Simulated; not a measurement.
Basis sets compared for the cluster GeC₆⁺. Charge 1, multiplicity 2. Geometry PBE0-D4/def2-SVP. The program on 4 threads of Arm Neoverse V1 on a shared host; times are rough, and most runs start from earlier orbitals.

```tsv
atom	x (Å)	y (Å)	z (Å)
Ge1	2.301	0.199	1.215
C2	-1.040	0.446	0.939
C3	1.035	-0.192	-0.235
C4	-1.499	0.064	-0.254
C5	-1.199	-0.396	-1.445
C6	0.325	0.300	0.928
C7	0.077	-0.421	-1.148
```

The structure comes from a short search, and lower isomers may exist.

```csv
level,functions,energy (Eh),HOMO (eV),LUMO (eV),wall time
PBE-D4/def2-SVP,116,-2304.0273,-12.10,-10.68,2 s
PBE0-D4/def2-SVP,116,-2304.0615,-13.17,-9.68,2.7 s
```

(1) Estimate the rows for PBE-D4/def2-TZVP (with forces), PBE0-D4/def2-TZVP.

Answers

(1) 
| level | functions | energy (Eh) | HOMO (eV) | LUMO (eV) | wall time |
| --- | --- | --- | --- | --- | --- |
| PBE-D4/def2-TZVP (with forces) | 234 | -2304.5345 | -12.06 | -10.61 | 5 s |
| PBE0-D4/def2-TZVP | 234 | -2304.5701 | -13.10 | -9.55 | 9.5 s |
